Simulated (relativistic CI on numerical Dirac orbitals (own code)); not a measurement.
## Charge states of francium

Method of calculation: Dirac-Coulomb-Breit CI, separate exchange-only KLI orbitals for each configuration, model QED (radiative potential, 1s self-energy scaled to tabulated hydrogen-like ionisation energies), valence Slater integrals scaled by 0.9 (own radial code, finite nucleus).

Each species is treated in one configuration, given outside its closed core. Radial values are for the open shell of highest l, unscaled and averaged over j; ζ includes the Breit term. Labels give the leading LS character, summed over repeated terms.

```
  Ion     Configuration  Its lowest level  LS weight (%)  F² (cm⁻¹)  F⁴ (cm⁻¹)       Next level  E (cm⁻¹)  ζ (cm⁻¹)
Fr²⁴⁺  4d10 4f14 5s2 5p           2P°_1/2            100                                2P°_3/2    383580    255600
Fr²⁵⁺     4d10 4f14 5s2              1S_0            100                                                           
Fr²⁶⁺      4d10 4f14 5s            2S_1/2            100                                                           
Fr²⁷⁺         4d10 4f14              1S_0            100                                                           
Fr²⁸⁺         4d10 4f13           2F°_7/2            100                                2F°_5/2     63344     18050
Fr²⁹⁺         4d10 4f12              3H_6             96     281400     182500             3F_4     11677     18560
Fr³⁰⁺         4d10 4f11          4I°_15/2             86     285600     185500  J = 9/2 (mixed)     31001     19080
Fr³¹⁺         4d10 4f10              5I_8             66     289800     188400    J = 5 (mixed)     40653     19620
Fr³²⁺          4d10 4f9          6H°_15/2             51     293900     191200  J = 9/2 (mixed)     26712     20160
Fr³³⁺          4d10 4f8     J = 6 (mixed)             43     298000     194100    J = 4 (mixed)     13965     20710
Fr³⁴⁺          4d10 4f7                 ?              ?          ?          ?                ?         ?         ?
Fr³⁵⁺          4d10 4f6     J = 0 (mixed)             43     306100     199800    J = 1 (mixed)     47450     21850
Fr³⁶⁺          4d10 4f5   J = 5/2 (mixed)             36     310100     202500          6H°_7/2     50587     22430
Fr³⁷⁺          4d10 4f4              5I_4             55     314000     205300    J = 2 (mixed)     42437     23020
Fr³⁸⁺          4d10 4f3           4I°_9/2             67     318000     208100  J = 3/2 (mixed)     51330     23630
Fr³⁹⁺          4d10 4f2              3H_4             82     321900     210800             3F_2     30250     24250
Fr⁴⁰⁺           4d10 4f           2F°_5/2            100                                2F°_7/2     87374     24880
Fr⁴¹⁺              4d10              1S_0            100                                                           
Fr⁴²⁺               4d9            2D_5/2            100                                 2D_3/2    326460    130300
Fr⁴³⁺               4d8              3F_4             86     292100     198900    J = 2 (mixed)     32745    132300
Fr⁴⁴⁺               4d7            4F_9/2             56     293900     200100  J = 3/2 (mixed)     46862    134200
Fr⁴⁵⁺               4d6     J = 4 (mixed)             42     295600     201300    J = 2 (mixed)     29547    136200
Fr⁴⁶⁺               4d5   J = 5/2 (mixed)             26     297300     202500  J = 5/2 (mixed)    291200    138200
Fr⁴⁷⁺               4d4              3P_0             61     299000     203700             5D_1    313250    140300
```

Fill in the row of Fr³⁴⁺.

Its lowest level J = 7/2 (mixed); LS weight (%) 38; F² (cm⁻¹) 302000; F⁴ (cm⁻¹) 196900; Next level J = 7/2 (mixed); E (cm⁻¹) 50458; ζ (cm⁻¹) 21270.

Cost: 24 timed runs behind this took 0.05 to 0.12 s of wall time each (median 0.07 s), on one thread (processor not recorded).
